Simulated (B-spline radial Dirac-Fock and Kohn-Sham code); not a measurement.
# Magnetic form factor of the 5d shell of Cf²²⁺

System: the Cf²²⁺ ion, configuration [Xe] 4f14 5d8.

Method: Dirac-Fock orbitals of the configuration average with a finite nucleus. Computed with a radial atomic solver. ⟨j_K⟩ is the integral of the 5d radial density with the spherical Bessel function j_K(4πsr), s = sin θ/λ.

| s (Å⁻¹) | ⟨j0⟩ | ⟨j2⟩ | ⟨j4⟩ |
| --- | --- | --- | --- |
| 0 | 1.0000 | 0.0000 | 0.0000 |
| 0.05 | 0.9898 | 0.0041 | 0.0000 |
| 0.1 | 0.9596 | 0.0161 | 0.0001 |
| 0.15 | 0.9109 | 0.0350 | 0.0004 |
| 0.2 | 0.8464 | 0.0596 | 0.0013 |
| 0.25 | 0.7689 | 0.0881 | 0.0031 |
| 0.3 | 0.6823 | 0.1185 | 0.0061 |
| 0.35 | 0.5903 | 0.1489 | 0.0106 |
| 0.4 | 0.4966 | 0.1772 | 0.0168 |
| 0.45 | 0.4050 | 0.2019 | 0.0247 |
| 0.5 | 0.3183 | 0.2215 | 0.0343 |
| 0.6 | 0.1694 | 0.2425 | 0.0574 |
| 0.7 | 0.0617 | 0.2381 | 0.0828 |
| 0.8 | -0.0031 | 0.2120 | 0.1063 |
| 0.9 | -0.0309 | 0.1716 | 0.1241 |
| 1 | -0.0320 | 0.1256 | 0.1334 |
| 1.1 | -0.0172 | 0.0813 | 0.1334 |
| 1.2 | 0.0038 | 0.0440 | 0.1250 |
| 1.4 | 0.0402 | -0.0011 | 0.0911 |
| 1.6 | 0.0532 | -0.0108 | 0.0510 |

Radial moments of the shell: ⟨r²⟩ = 0.5583, ⟨r⁴⟩ = 0.4377, ⟨r⁶⟩ = 0.4446 in powers of bohr.
